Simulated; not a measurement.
Reactions of `B[Si](C)(N)F`.

Calculated with an electronic-structure code (gas phase, PBE0-D4/def2-TZVP geometries, no zero-point term in ΔE). CCSD(T)/CBS adds triple-zeta CCSD(T) − MP2 to the extrapolated MP2 energy (def2 sets, frozen cores). This one scheme is used for every species, atoms too. DFT in def2-TZVPP. B3LYP here is the variant with VWN-RPA as its local correlation; programs differ in this. Open shells (•) are unrestricted, without spin–orbit coupling. Spin–orbit coupling would lower the free atoms: a little for B, C, F, Si. One conformer a species, not always the lowest. Close contacts that the SMILES don't draw, and that count in the energies: S···B 2.10 Å in `B[Si](C)(F)S`.

```json
{"reaction": "`B[Si](C)(N)F` → `BF` + `C[Si]N`", "B3LYP-D4 (eV)": "1.42", "CCSD(T)/CBS(def2) (eV)": "1.54"}
{"reaction": "`B[Si](C)(N)F` → `NC[SiH2]BF`", "B3LYP-D4 (eV)": "1.64", "CCSD(T)/CBS(def2) (eV)": "1.72"}
{"reaction": "`B[Si](C)(N)F` + H₂S → `B[Si](C)(F)S` + NH₃", "B3LYP-D4 (eV)": "-0.09", "CCSD(T)/CBS(def2) (eV)": "-0.10"}
{"reaction": "`B[Si](C)(N)F` + HCl → `B[Si](C)(F)Cl` + NH₃", "B3LYP-D4 (eV)": "-0.46", "CCSD(T)/CBS(def2) (eV)": "-0.46"}
{"reaction": "`B[Si](C)(N)F` + H₂O → `B[Si](C)(N)O` + H–F", "B3LYP-D4 (eV)": "0.55", "CCSD(T)/CBS(def2) (eV)": "0.53"}
{"reaction": "`B[Si](C)(N)F` → `BN` + `C[Si]F`", "B3LYP-D4 (eV)": "0.84", "CCSD(T)/CBS(def2) (eV)": "0.97"}
{"reaction": "`B[Si](C)(N)F` + `BO` → `C[Si](N)(F)BO` + BH₃", "B3LYP-D4 (eV)": "0.07", "CCSD(T)/CBS(def2) (eV)": "0.08"}
{"reaction": "`B[Si](C)(N)F` → `BN(C)[SiH2]F`", "B3LYP-D4 (eV)": "-0.83", "CCSD(T)/CBS(def2) (eV)": "-0.80"}
{"reaction": "`B[Si](C)(N)F` → B• + C• + F• + 7 H• + N• + Si•", "B3LYP-D4 (eV)": "45.71", "CCSD(T)/CBS(def2) (eV)": "45.59"}
{"reaction": "`B[Si](C)(N)F` → `BC` + `N[Si]F`", "B3LYP-D4 (eV)": "1.01", "CCSD(T)/CBS(def2) (eV)": "1.13"}
```

Largest T1 diagnostic: 0.014, for B•.

Wall-clock times of runs on species here (2 to 13 atoms): PBE0-D4/def2-TZVPP single point (20 runs), 0.15 to 4 s each on 2 to 4 threads, plus one NVIDIA H100 GPU for one of the runs; PBE0-D4/def2-TZVP vibrational analysis (14 runs), 0.8 s to 3 min each on 2 to 4 threads. They ran on various AMD EPYC and Arm Neoverse processors (where recorded). Some hosts and some GPUs were shared, so the times are rough. The program was a development build.
